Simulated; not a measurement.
Results of a calculation; reference values are marked as such.
The uranium ion U16+, configuration [Xe] 4f14 5d8 (the NIST ground configuration).

Level of theory: scalar-relativistic Kohn-Sham, LB94 model potential, spin-polarised, spherical densities, finite nucleus; open shells are filled with parallel spins first (spin-orbit coupling, left out, can overturn this in heavy ions); Fermi nuclear charge, rms radius 5.8571 fm (a radial shooting solver on a logarithmic mesh with Libxc functionals).

Energy parts (Ry):
part                    energy
kinetic             65668.2211
electron-nucleus  -139621.0828
Hartree             19102.6243
(The LB94 potential has no energy functional, so no total or exchange-correlation energy is given.)

Orbitals (lengths in bohr, moments of r in powers of bohr; r(90%) holds 90 % of the orbital's charge):
orbital,occ.,eigenvalue (Ry),r(90%),<1/r>
1s down,1,-8568.751,0.0252,122.7
1s up,1,-8568.750,0.0252,122.7
2s up,1,-1622.322,0.0894,28.93
2s down,1,-1622.311,0.0894,28.93
2p up,3,-1353.041,0.0872,24.20
2p down,3,-1353.033,0.0872,24.20
3s up,1,-426.9921,0.217,10.66
3s down,1,-426.9790,0.217,10.66
3p up,3,-352.2045,0.227,9.335
3p down,3,-352.1916,0.227,9.335
3d up,5,-287.0236,0.213,8.666
3d down,5,-287.0005,0.213,8.666
4s up,1,-125.3302,0.457,4.648
4s down,1,-125.2998,0.457,4.647
4p up,3,-100.9353,0.496,4.094
4p down,3,-100.9128,0.497,4.093
4d up,5,-76.24653,0.527,3.707
4d down,5,-76.22943,0.527,3.706
4f up,7,-50.09062,0.543,3.378
4f down,7,-50.07869,0.543,3.377
5s up,1,-44.36709,0.922,2.146
5s down,1,-44.35090,0.921,2.151
5p up,3,-36.51620,1.03,1.868
5p down,3,-36.47060,1.03,1.873
5d up,5,-28.12293,1.18,1.602
5d down,3,-28.05225,1.18,1.607

The highest occupied level is 5d down at -381.67 eV. The electron density at the nucleus is 6.773e+06 e/bohr^3 (large components only). Summed over all electrons, <r^2> = 15.64 bohr^2, which gives a Langevin (diamagnetic) susceptibility term of -12.4 x 10^-6 cm^3/mol. Spin moment in Bohr magnetons: 2. The density falls to 0.001 e/bohr^3 at r = 1.93 bohr. For comparison, the ionisation energy in NIST's Atomic Spectra Database is 375 eV (theoretical). In exact Kohn-Sham theory the highest level is minus the ionisation energy; the functional's error, spin-orbit coupling or QED terms that a run lacks, the filling of open shells and the uncertainty of a tabulated value can all part the two.

Run time: the calculation behind this took 0.27 s on one thread (processor not recorded).
